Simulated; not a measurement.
Reaction (substitution at a C–B bond): `CB(C)C=O` + `C=CS` → `C=CSC=O` + `CBC`

Gas-phase electronic energies from the program, PBE0-D4/def2-TZVP geometries. CCSD(T)/CBS adds triple-zeta CCSD(T) − MP2 to the extrapolated MP2 energy (def2 sets, frozen cores). This one scheme is used for every species. DFT in def2-TZVPP. Each species was taken in one conformer, which may not be the lowest.

`CB(C)C=O`:

```xyz
12

C    -0.805    0.966    0.866
B     0.069    0.036   -0.030
C     0.056   -1.520    0.050
C     0.989    0.705   -1.131
O     0.543    0.963   -2.229
H    -0.142    1.407    1.624
H    -1.605    0.450    1.400
H    -1.217    1.813    0.311
H    -0.359   -1.916    0.979
H     1.019   -1.993   -0.158
H    -0.613   -1.843   -0.763
H     2.066    0.932   -0.919
```

`C=CS`:

```xyz
7

C     0.973    0.455   -0.387
C    -0.086   -0.006    0.267
S    -1.433   -0.807   -0.513
H     1.075    0.363   -1.462
H     1.774    0.945    0.151
H    -0.165    0.098    1.343
H    -2.138   -1.048    0.600
```

`C=CSC=O`:

Z-matrix (Å, degrees):
```
C
C 1 1.326
H 1 1.083 2 120.0
H 1 1.084 2 122.7 3 180.0
S 2 1.744 1 123.2 3 -180.0
H 2 1.085 1 123.3 3 0.0
C 5 1.762 2 100.5 1 -180.0
O 7 1.197 5 126.5 2 0.1
H 7 1.104 5 110.0 2 -179.9
```

`CBC`:

Z-matrix (Å, degrees):
```
C
B 1 1.558
H 1 1.093 2 113.7
H 1 1.102 2 105.5 3 114.6
H 1 1.092 2 115.1 3 -128.0
C 2 1.557 1 123.5 3 143.0
H 2 1.204 1 118.3 3 -36.9
H 6 1.102 2 105.4 1 -101.6
H 6 1.093 2 113.8 1 143.8
H 6 1.093 2 115.0 1 15.7
```

CCSD(T)/CBS gives -17.1 kJ/mol.

Task: Another level gave -24.7 kJ/mol. Which?
A. PBE0/def2-TZVPP
B. SCS-MP2/def2-TZVPP
C. revPBE/def2-TZVPP
D. LDA (SPW92)/def2-TZVPP

Result: A. PBE0 -24.7, SCS-MP2/def2-TZVPP -18.6, revPBE -29.2, LDA (SPW92) -36.4 kJ/mol.

Largest T1 diagnostic among the species: 0.016.

From BLYP to BHLYP (50 % exact exchange), in def2-TZVPP and without D4, ΔE moves by +11.4 kJ/mol. Leaving LDA and LC-ωPBE aside and taking each functional with its dispersion term where it has one, the values, not all of them listed here, spread over 15.1 kJ/mol, from r2SCAN-D4 to BHLYP-D4. LDA lies −5.0 kJ/mol from PBE without D4.

CCSD(T)/CBS has its own doubt, a few kJ/mol and more with outer-core shells, so smaller differences from it don't rank the levels.

Wall times of runs on species here (7 to 12 atoms): PBE0-D4/def2-TZVPP single point (4 runs), 0.75 to 8 s each; LC-wPBE/def2-TZVPP single point (3 runs), 0.7 to 11 s each; BHLYP-D4/def2-TZVPP single point (4 runs), 0.75 to 9.6 s each; PBE0-D4/def2-TZVP relaxation (4 runs), 4.5 s to 3.5 min each; CCSD(T)/def2-TZVPP single point (4 runs), 6 s to 3.1 min each; PBE0-D4/def2-TZVP vibrational analysis (4 runs), 20 s to 4.7 min each. They ran on 2 to 4 threads of various Arm Neoverse and Intel Xeon processors (where recorded). Some hosts were shared, and the program was a development build.
